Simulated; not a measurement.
Reactions of CH₈FNSi₂ (`C[SiH](F)[SiH2]N`).

Isolated molecules relaxed with PBE0-D4/def2-TZVP; ΔE leaves out vibrations. CCSD(T)/CBS adds triple-zeta CCSD(T) − MP2 to the extrapolated MP2 energy (def2 sets, frozen cores). This one scheme is used for every species. DFT in def2-TZVPP. No spin–orbit coupling; open shells (•) take unrestricted orbitals. For Br outer-core shells are correlated without core-valence functions, which leaves a few kJ/mol of doubt a bond. Scalar relativity is left out up to krypton. One conformer a species, not always the lowest.

```tsv
reaction	PBE-D4 (kcal/mol)	MP2/CBS(def2) (kcal/mol)
`C[SiH](F)[SiH2]N` + H₂ → `N[SiH2][SiH2]F` + CH₄	-4.0	-3.5
`C[SiH](F)[SiH2]N` + H–F → `C[SiH](F)F` + `N[SiH3]`	-35.7	-42.2
`C[SiH](F)[SiH2]N` + H₂O → `N[SiH2][SiH](O)F` + CH₄	-25.1	-25.9
`C[SiH](F)[SiH2]N` + `N[SiH](Cl)Cl` → `C[SiH](F)N[SiH](Cl)Cl` + `N[SiH3]`	-17.9	-24.8
`C[SiH](F)[SiH2]N` + HCl → `C[SiH](F)[SiH2]Cl` + NH₃	-14.2	-14.5
`C[SiH](F)[SiH2]N` + BH₃ → `B[SiH2][SiH](C)F` + NH₃	4.9	11.8
`C[SiH](F)[SiH2]N` + HBr → `N[SiH2][SiH](F)Br` + CH₄	-25.5	-27.6
`C[SiH](F)[SiH2]N` → `C[SiH]F`• + `N[SiH2]`•	72.7	78.7
`C[SiH](F)[SiH2]N` + `[SiH3]S` → `C[SiH](F)[SiH2]S` + `N[SiH3]`	-1.6	-1.9
`C[SiH](F)[SiH2]N` → `C[SiH2]F` + `N[SiH]`	34.6	35.3
```

(1) Give the CCSD(T)/CBS values in the same order. (Best estimate.)

Largest T1 diagnostic: 0.015, for `N[SiH2]`•.

Results:

(1) The program gave: -4.6, -41.1, -25.6, -23.1, -13.7, 9.8, -26.0, 78.6, -1.6, 33.0 kcal/mol.

Wall-clock times of runs on species here (2 to 13 atoms): PBE-D4/def2-TZVPP single point (24 runs), 0.1 to 12 s each on 2 to 4 threads, plus one NVIDIA H100 GPU for one of the runs; PBE0-D4/def2-TZVP vibrational analysis (20 runs), 0.15 s to 3.1 min each on 2 to 4 threads. They ran on various AMD EPYC, Arm Neoverse and Intel Xeon processors (where recorded). Some hosts and some GPUs were shared, so the times are rough. The program was a development build.
